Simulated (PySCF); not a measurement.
Gas-phase reaction: 4 In(CH3)2NH2 + 4 C2H6 ⇌ 4 In(CH3)3.NH3 + C4H8 (1-butene)

Method: PySCF energies plus ideal-gas RRHO corrections (1 bar). S°(298 K) at PBE0/def2-TZVP differs from the NASA 1993 table for C4H8 (1-butene) (-15 J/mol/K); whether the harmonic model or the table's entry is off was not settled. † marks an energy on the PBE0/def2-TZVP geometry and frequencies. MP2 freezes the core. All species are closed-shell singlets. In: scalar-relativistic def2 core potential, no spin-orbit coupling. Adducts (In(CH3)3.NH3) have no counterpoise correction, and HF, PBE, BLYP, B3LYP and PBE0 lack dispersion. Methyl groups turn as free rotors in In(CH3)2NH2. In(CH3)2NH2, In(CH3)3.NH3: computed as isolated molecules; such fragments, hydroxides, amides, oligomers or adducts are transient or little studied in the gas. MP2 isn't extrapolated to the basis-set limit; its ΔH°(298 K) is -39.6 kJ in def2-SVP and -20.5 kJ in def2-TZVPP. The harmonic model lacks anharmonicity and excited electronic states, which grow with temperature; levels with a mode under 35 cm⁻¹ are left out. Internal rotation in C2H6, C4H8 (1-butene) is treated as a harmonic vibration of one conformer, which makes the entropy rough. Soft modes under 120 cm⁻¹ make the harmonic entropy rough for In(CH3)2NH2, In(CH3)3.NH3.

ΔH° and ΔS° at 298 K: BLYP/def2-TZVP† 94 kJ, -299 J/K; HF/def2-TZVP† 76 kJ, -299 J/K; M06-2X/def2-TZVP† -1 kJ, -299 J/K; MP2/def2-SVP† -40 kJ, -299 J/K; MP2/def2-TZVPP† -21 kJ, -299 J/K; PBE/def2-TZVP† 46 kJ, -299 J/K.

With the heat capacities included, give log10 K (1 bar) at 500, 600, 1600, 1800, 2000 K from BLYP/def2-TZVP†, HF/def2-TZVP†, M06-2X/def2-TZVP†, MP2/def2-SVP†, MP2/def2-TZVPP†, PBE/def2-TZVP†.


```csv
T (K),BLYP/def2-TZVP†,HF/def2-TZVP†,M06-2X/def2-TZVP†,MP2/def2-SVP†,MP2/def2-TZVPP†,PBE/def2-TZVP†
500,-24.8,-23.0,-14.9,-10.9,-12.9,-19.8
600,-22.8,-21.3,-14.5,-11.2,-12.8,-18.6
1600,-14.4,-13.8,-11.3,-10.1,-10.7,-12.8
1800,-13.6,-13.1,-10.9,-9.7,-10.3,-12.2
2000,-12.9,-12.5,-10.4,-9.4,-9.9,-11.7
```
